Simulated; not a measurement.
Gas-phase electronic energies from the program, PBE0-D4/def2-TZVP geometries. CCSD(T)/CBS is the MP2 limit (def2-TZVPP, def2-QZVPP) plus CCSD(T) − MP2 in def2-TZVPP, frozen cores. Functionals use def2-TZVPP. For Ge outer-core shells are correlated without core-valence functions, which leaves a few kJ/mol of doubt a bond. Scalar relativity is left out up to krypton. One conformer a species, not always the lowest.

Consider the cleavage of the Ge–Ge bond: `[CH3][GeH]([F])[GeH3]` + `NC(=O)S` → `O=C(S)[NH][GeH3]` + `[CH3][GeH2][F]`.

```tsv
level	ΔE (kJ/mol)	difference from CCSD(T)/CBS
PBE-D4	16.9	15.6
r2SCAN-D4	8.2	6.9
ωB97X-V	0.8	-0.5
ωB97M-V	3.9	2.6
B2PLYP	2.2	0.9
PBE	18.3	17.0
r2SCAN	8.5	7.2
PBE0	13.7	12.4
HF/def2-TZVPP	-9.2	-10.5
MP2/def2-TZVPP	-6.3	-7.6
SCS-MP2/def2-TZVPP	-9.0	-10.3
CCSD(T)/def2-TZVPP	-2.8	-4.1
HF/def2-QZVPP	-9.5	-10.8
SCS-MP2/def2-QZVPP	-7.4	-8.7
HF/CBS(def2)	-9.6	-10.9
MP2/CBS(def2)	-2.1	-3.4
CCSD(T)/CBS	1.3	0
```

Largest T1 diagnostic among the species: 0.015.

From PBE to PBE0 (25 % exact exchange), in def2-TZVPP and without D4, ΔE moves by −4.6 kJ/mol.

CCSD(T)/CBS has its own doubt, a few kJ/mol and more with outer-core shells, so smaller differences from it don't rank the levels.

Wall-clock times of runs on species here (7 to 11 atoms): PBE-D4/def2-TZVPP single point (4 runs), 1.8 to 3.8 s each; PBE0-D4/def2-TZVP vibrational analysis (3 runs), 62 s to 3.6 min each. They ran on 2 to 4 threads of various AMD EPYC and Arm Neoverse processors (where recorded). Some hosts were shared, and the program was a development build.
